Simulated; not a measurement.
F3OSi, charge -1, singlet, geometry from GFN2-xTB (a state made from the parent by changing its charge) (a gas-phase anion, which may not be bound at this level). Base run: B3LYP/def2-TZVP.

The program was given this input:
Input:
```yaml
crystal:
  periodic: [false, false, false]
  atoms:
    - {symbol: O, position_ang: [1.68604415, -0.18233265, 0.20883103]}
    - {symbol: Si, position_ang: [0.18845408, -0.02037985, 0.02334165]}
    - {symbol: F, position_ang: [-0.41733793, 1.45603699, -0.31194062]}
    - {symbol: F, position_ang: [-0.81254396, -0.40873416, 1.25069193]}
    - {symbol: F, position_ang: [-0.56197481, -0.85352738, -1.16068814]}
basis:
  gaussian:
    orbitals: def2-TZVP
hamiltonian:
  xc: b3lyp
total_charge: -1
```

The base run was repeated with changes; each row names its change, and settings that it needs were set with it.

| change | ΔE vs base (kcal/mol) |
|---|---|
| base | 0.000 |
| final_grid = 4, 8, 17 | ? |
| point_charge = charge:1.0 position_ang:-0.8668, -4.0174, -2.2582 | -70.6 |
| point_charge = charge:-1.0 position_ang:-2.4948, 1.6365, 3.6109 | 65.5 |
| final_grid = 6, 12, 29 | 0.001 |
| lower_state_search = light | 0.000 |
| nuclear_model = gaussian | ? |
| fitting.mean_field = def2-universal-JKFIT | -0.031 |
| point_charge = charge:0.5 position_ang:2.5792, 3.5909, 1.5956 | -36.48 |
| forces = on | 0.000 |
| final_grid = 14, 28, 59 | 0.000 |

### Question
Some entries are withheld; supply them.

### Answer

- final_grid = 4, 8, 17, ΔE vs base (kcal/mol): -0.167
- nuclear_model = gaussian, ΔE vs base (kcal/mol): 0.159

A gas-phase anion may not be bound at this level; its values then depend on the basis.
